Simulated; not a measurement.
Consider the redistribution: `OB([SiH3])CF` + `C[SiH2][SiH](F)Cl` → `OB(Cl)CF` + `C[SiH2][SiH](F)[SiH3]`.

Gas-phase electronic energies from the program, PBE0-D4/def2-TZVP geometries. CCSD(T)/CBS is the MP2 limit (def2-TZVPP, def2-QZVPP) plus CCSD(T) − MP2 in def2-TZVPP, frozen cores. Functionals use def2-TZVPP. One conformer a species, not always the lowest.

```
             level  ΔE (kcal/mol)
         r2SCAN-D4            1.0
           PBE0-D4            0.5
            B2PLYP            2.0
              PBE0            0.5
SCS-MP2/def2-TZVPP            2.3
     HF/def2-QZVPP            3.1
      HF/CBS(def2)            3.1
    CCSD/CBS(def2)            2.6
```

(1) What does CCSD(T)/CBS give? (Estimate.)

Largest T1 diagnostic among the species: 0.013.

Results:

(1) The calculation gave: +2.3 kcal/mol. The listed levels differ from it by -1.3, -1.8, -0.3, -1.8, 0.0, 0.8, 0.8, 0.3 kcal/mol.

In def2-TZVPP, CCSD(T) changes the Hartree–Fock value by −1.4 kcal/mol (the triples alone add −0.3 kcal/mol) and MP2 changes it by −1.0 kcal/mol.

CCSD(T)/CBS has its own doubt, a few kJ/mol and more with outer-core shells, so smaller differences from it don't rank the levels.

Wall times of runs on species here (8 to 14 atoms): PBE0-D4/def2-TZVPP single point (4 runs), 1.4 to 3.8 s each on 2 to 4 threads, plus one NVIDIA H100 GPU for one of the runs; PBE0-D4/def2-TZVP vibrational analysis, 2 min on 2 threads. They ran on AMD EPYC 7R13 or Arm Neoverse V2. The hosts and some GPUs were shared with other jobs. The program was a development build.
